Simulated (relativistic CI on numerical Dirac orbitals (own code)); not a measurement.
# Electric-dipole transitions in Po⁶⁺

Method of calculation: Dirac-Coulomb-Breit CI, separate exchange-only KLI orbitals for each configuration, model QED, unscaled Slater integrals (own radial code, finite nucleus).

Configurations in the expansion (outside the closed core [Kr] 4d10 4f14 5s2): 5p⁶5d¹⁰, 5p⁶5d⁹6s, 5p⁶5d⁹5f, 5p⁶5d⁹6p, 5p⁶5d⁹5g, 5p⁶5d⁹6d, 5p⁶5d⁹7s, 5p⁶5d⁹7p, 5p⁶5d⁹6f, 5p⁶5d⁹7d, 5p⁵5d¹⁰5f. Double excitations out of closed p, d and f shells are left out; levels of such configurations are missing from the list, as are those of other unlisted configurations, and high levels can miss mixing partners.

```tsv
λ vac (nm)	Lower	Upper	A (s⁻¹)	gf	Branching (%)
14.373	5p⁶5d¹⁰ ¹S0 [1]	5p⁶5d⁹6f ¹P°1 [129]	9.42e+11	8.75e+00	99.0
17.937	5p⁶5d¹⁰ ¹S0 [1]	5p⁶5d⁹5f ¹P°1 [61]	3.33e+11	4.81e+00	99.7
54.530	5p⁶5d⁹6p ³P°2 [6]	5p⁶5d⁹6d ³F3 [31]	6.04e+09	1.89e+00	38.5
54.611	5p⁶5d⁹5f ³H°6 [21]	5p⁶5d⁹5g ³I7 [96]	1.48e+10	9.94e+00	98.6
55.069	5p⁶5d⁹5f ³H°4 [41]	5p⁶5d⁹5g ³I5 [122]	1.37e+10	6.86e+00	92.4
55.245	5p⁶5d⁹6p ³P°2 [6]	5p⁶5d⁹6d ³D2 [29]	1.11e+10	2.54e+00	70.3
55.385	5p⁶5d⁹5f ³H°5 [22]	5p⁶5d⁹5g ¹I6 [98]	1.39e+10	8.34e+00	93.6
55.504	5p⁶5d⁹6p ³F°3 [7]	5p⁶5d⁹6d ³F3 [31]	6.91e+09	2.24e+00	44.0
55.861	5p⁶5d⁹6p ³F°2 [8]	5p⁶5d⁹6d ³G3 [46]	1.36e+10	4.44e+00	84.6
55.961	5p⁶5d⁹5f ¹H°5 [42]	5p⁶5d⁹5g ³I6 [123]	1.42e+10	8.67e+00	96.0
56.742	5p⁶5d⁹6p ³F°3 [7]	5p⁶5d⁹6d ³G4 [27]	1.43e+10	6.22e+00	90.8
56.822	5p⁶5d⁹5f ³F°4 [26]	5p⁶5d⁹5g ³G5 [103]	1.07e+10	5.69e+00	73.8
57.309	5p⁶5d⁹5f ¹G°4 [28]	5p⁶5d⁹5g ³H5 [105]	1.14e+10	6.17e+00	78.0
57.364	5p⁶5d⁹6p ³P°2 [6]	5p⁶5d⁹6d ³S1 [23]	1.37e+10	2.03e+00	88.8
57.819	5p⁶5d⁹5f ³G°5 [30]	5p⁶5d⁹5g ³H6 [104]	1.24e+10	8.10e+00	85.0
65.663	5p⁶5d⁹6s ³D3 [2]	5p⁶5d⁹6p ³D°3 [13]	4.68e+09	2.12e+00	63.4
68.202	5p⁶5d⁹6d ³G4 [27]	5p⁶5d⁹6f ³H°5 [76]	9.70e+09	7.44e+00	95.7
69.204	5p⁶5d⁹6p ³F°4 [10]	5p⁶5d⁹6d ³G5 [33]	1.13e+10	8.89e+00	99.9
69.631	5p⁶5d⁹6p ¹D°2 [11]	5p⁶5d⁹6d ³D3 [36]	6.03e+09	3.07e+00	53.4
69.657	5p⁶5d⁹6s ³D3 [2]	5p⁶5d⁹6p ³F°4 [10]	6.75e+09	4.42e+00	100.0
69.713	5p⁶5d⁹6p ³F°3 [15]	5p⁶5d⁹6d ³G4 [51]	1.10e+10	7.22e+00	99.7
69.857	5p⁶5d⁹6s ³D2 [3]	5p⁶5d⁹6p ¹D°2 [11]	5.26e+09	1.93e+00	82.4
70.146	5p⁶5d⁹6p ³D°2 [17]	5p⁶5d⁹6d ³F3 [55]	8.10e+09	4.18e+00	73.0
70.483	5p⁶5d⁹6d ³G5 [33]	5p⁶5d⁹6f ³H°6 [75]	9.95e+09	9.63e+00	100.0
70.663	5p⁶5d⁹6s ¹D2 [5]	5p⁶5d⁹6p ³F°3 [15]	6.26e+09	3.28e+00	94.9
70.694	5p⁶5d⁹6p ³D°3 [13]	5p⁶5d⁹6d ³F4 [38]	7.59e+09	5.12e+00	68.5
71.282	5p⁶5d⁹6d ³F4 [38]	5p⁶5d⁹6f ³G°5 [81]	8.10e+09	6.79e+00	83.9
95.909	5p⁶5d⁹6s ³D3 [2]	5p⁶5d⁹6p ³P°2 [6]	2.38e+09	1.64e+00	92.2
98.010	5p⁶5d⁹6s ³D2 [3]	5p⁶5d⁹6p ³F°3 [7]	1.51e+09	1.52e+00	58.1
157.09	5p⁶5d⁹7p ³F°4 [62]	5p⁶5d⁹7d ³G5 [88]	2.60e+09	1.06e+01	61.2
```

Terms are leading LS components. Brackets give the number of a level in order of energy, since labels repeat. The list gives strong lines, with weight on those to low levels, without lines whose two gauges differ by over a factor of 2.5, among the lowest 129 of 141 levels, so that lines to higher ones, which can be the strongest, are missing. Levels whose partners in the same complex of configurations lie outside the list can be far off, and so can their lines. Rates are taken at the computed energies, electric ones in the length gauge.

At this charge configurations can still be misplaced by up to about 7 % of their energy. Levels and lines within the n = 5 or 6 shells can be off by up to 10 % or somewhat more, and those that change n by about 2 %, since core polarisation is missing. Levels that differ in their count of f electrons can be misplaced by several ten thousand cm⁻¹, since the correlation energy of f electrons is missing or only estimated; rates across such gaps can be off by orders of magnitude.

LS names give the leading component of a level, which can be under half, so a name can repeat, a term be missing and a line seem to break the LS rules.

The run behind this took 1.3 s (wall time) on one thread of Intel Xeon Platinum 8488C (Sapphire Rapids). The host was shared with other jobs, which can slow a run.
